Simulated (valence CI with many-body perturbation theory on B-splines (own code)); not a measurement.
Results of a calculation; reference values are marked as such.
**No XCVII: magnetic and hyperfine properties of the levels**

Method: relativistic CI+MBPT: four valence electrons over a frozen Dirac-Fock core [He], radial functions for each j: 11 s, 11 p, 10 d, 8 f, 5 g, 2 h, with the one-electron correlation potential Σ1 (screened to all orders), the two-electron term Σ2, the three-electron term Σ3, Breit, model QED; selected single and double excitations, second order for the rest, scaled by the run's own slope (own B-spline code, finite nucleus).

No measured spectrum was set against this ion. As an estimate, large intervals hold to a few tenths of a per cent, small ones and those within an open d or f shell to about a per cent. Among the levels kept, up to 1000 cm⁻¹ of a level comes from second order outside the variational space, and about a tenth of that is noise between levels of different J, which matters for small intervals.

A/g_I is the dipole constant over the nuclear g factor μ/I (μ in nuclear magnetons, uniformly magnetised nucleus), B/Q the quadrupole constant per barn. Both hold the static response of the core; the bare values leave it out. Large factors of s and p1/2 electrons are usually good to 5 to 10 %; those of open d and f shells near neutrality can be off by tens of per cent, and small factors of p3/2, d and f electrons come from cancelling terms and can be off by a factor of two or in sign, in half-filled shells by more. B is blank for J = 1/2, where it vanishes, and for nearly pure S terms. Energies count from the lowest level. Levels with J = 0 are left out.

Levels are named by their leading jj configuration (3d3/2^4 stands for four electrons in 3d with j = 3/2), which in mixed levels can hold well under half, so a name can repeat and another be missing. Letters in brackets count levels of one name in rising energy.

```tsv
Level	E (eV)	g	A/g_I (MHz)	A/g_I bare	B/Q (MHz/b)	B/Q bare
(2s^2 2p1/2 2p3/2) J=1	6740	1.439	-9280000	-9190000	2610000	2610000
(2s^2 2p1/2 2p3/2) J=2	6753	1.088	1.42e+07	1.42e+07	5100000	5110000
(2s 2p1/2^2 2p3/2) J=2	7263	1.430	3.49e+07	3.46e+07	5140000	5150000
(2s 2p1/2^2 2p3/2) J=1	7405	1.098	-3.01e+07	-2.97e+07	2750000	2760000
(2s^2 2p3/2^2) J=2	13572	1.260	2470000	2510000	116000	117000
(2s 2p1/2 2p3/2^2) J=2 [a]	13974	1.515	2.30e+07	2.28e+07	361000	361000
(2s 2p1/2 2p3/2^2) J=3	14017	1.250	3.20e+07	3.18e+07	-7350	-7410
(2s 2p1/2 2p3/2^2) J=1 [a]	14176	1.278	-3.92e+07	-3.88e+07	-1070000	-1070000
(2s 2p1/2 2p3/2^2) J=2 [b]	14177	1.004	-3350000	-3150000	-255000	-256000
(2s 2p1/2 2p3/2^2) J=1 [b]	14185	1.229	8.84e+07	8.78e+07	774000	775000
(2p1/2^2 2p3/2^2) J=2	14730	1.265	2320000	2430000	113000	113000
(2s 2p3/2^3) J=2	20906	1.412	3.52e+07	3.50e+07	-5290000	-5300000
(2s 2p3/2^3) J=1	21047	1.110	-3.04e+07	-3.00e+07	-2470000	-2470000
(2p1/2 2p3/2^3) J=1	21523	1.439	-9500000	-9320000	-2610000	-2610000
(2p1/2 2p3/2^3) J=2	21536	1.084	1.42e+07	1.42e+07	-5330000	-5340000
(2s^2 2p1/2 3s) J=1	23293	1.257	4.41e+07	4.39e+07	-24400	-24400
(2s^2 2p1/2 3p1/2) J=1	23434	0.589	3.25e+07	3.24e+07	-5460	-5470
(2s 2p1/2^2 3s) J=1	23784	1.938	8.57e+07	8.49e+07	4770	4770
(2s 2p1/2^2 3p1/2) J=1	23945	1.270	7.41e+07	7.34e+07	-8620	-8630
(2s^2 2p1/2 3p3/2) J=2	25466	1.116	1.30e+07	1.30e+07	1690000	1690000
(2s^2 2p1/2 3p3/2) J=1	25468	1.489	-1.14e+07	-1.14e+07	854000	855000
(2s^2 2p1/2 3d3/2) J=2	25562	0.715	1.28e+07	1.27e+07	331000	332000
(2s^2 2p1/2 3d3/2) J=1	25591	0.821	-1.19e+07	-1.18e+07	161000	162000
(2s 2p1/2^2 3p3/2) J=2	25959	1.447	3.16e+07	3.13e+07	1620000	1620000
(2s 2p1/2^2 3p3/2) J=1	25974	1.148	-3.23e+07	-3.20e+07	860000	861000
(2s^2 2p1/2 3d5/2) J=3	26026	1.069	8400000	8390000	309000	311000
(2s^2 2p1/2 3d5/2) J=2	26028	1.284	-5880000	-5880000	329000	330000
(2s 2p1/2^2 3d3/2) J=1	26061	0.480	-3.28e+07	-3.24e+07	158000	159000
(2s 2p1/2^2 3d3/2) J=2	26064	1.060	3.36e+07	3.32e+07	310000	312000
(2s 2p1/2^2 3d5/2) J=3	26511	1.296	2.23e+07	2.21e+07	303000	305000
(2s 2p1/2^2 3d5/2) J=2	26533	1.043	-2.20e+07	-2.18e+07	245000	246000
```

The calculation behind this took 1.7 min of wall time on one thread of Arm Neoverse V1. The host was shared, so the time is rough.
